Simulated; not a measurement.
Results of a calculation; reference values are marked as such.
Fm77+, 23 electrons, occupied as [Ar] 3d5.

Level of theory: scalar-relativistic Kohn-Sham, exchange-only LDA, spin-polarised, spherical densities, point nucleus; open shells are filled with parallel spins first (spin-orbit coupling, left out, can overturn this in heavy ions) (a radial shooting solver on a logarithmic mesh with Libxc functionals).

Energy parts (eV):
part                   energy
total              -759812.78
kinetic             969945.24
electron-nucleus  -1804749.00
Hartree              82945.11
exchange             -7954.12

Orbitals (lengths in bohr, moments of r in powers of bohr; r(90%) holds 90 % of the orbital's charge):
| orbital | occ. | eigenvalue (eV) | <r^2> | r(90%) |
|---|---|---|---|---|
| 1s up | 1 | -149182.9 | 0.0002040 | 0.0224 |
| 1s down | 1 | -149181.8 | 0.0002040 | 0.0224 |
| 2s up | 1 | -33772.74 | 0.002990 | 0.0785 |
| 2s down | 1 | -33739.44 | 0.002986 | 0.0784 |
| 2p up | 3 | -28307.73 | 0.002808 | 0.0784 |
| 2p down | 3 | -28277.36 | 0.002803 | 0.0783 |
| 3s up | 1 | -12767.31 | 0.01801 | 0.184 |
| 3s down | 1 | -12722.93 | 0.01805 | 0.184 |
| 3p up | 3 | -11234.43 | 0.01954 | 0.193 |
| 3p down | 3 | -11192.34 | 0.01960 | 0.194 |
| 3d up | 5 | -10223.27 | 0.01585 | 0.179 |
| 3d down | 0 | -10171.93 | 0.01592 | 0.179 |

The highest occupied level is 3d up at -10223.3 eV. The density falls to 0.001 e/bohr^3 at r = 0.44 bohr. Summed over all electrons, <r^2> = 0.2560 bohr^2, which gives a Langevin (diamagnetic) susceptibility term of -0.203 x 10^-6 cm^3/mol. Spin moment in Bohr magnetons: 5. For comparison, the ionisation energy in NIST's Atomic Spectra Database is 10160 eV (theoretical). In exact Kohn-Sham theory the highest level is minus the ionisation energy, but local and semilocal functionals leave it too shallow, through self-interaction and a potential that decays too fast; potentials with the right tail come closer.

The run behind this took 0.15 s of wall time on one thread (processor not recorded).
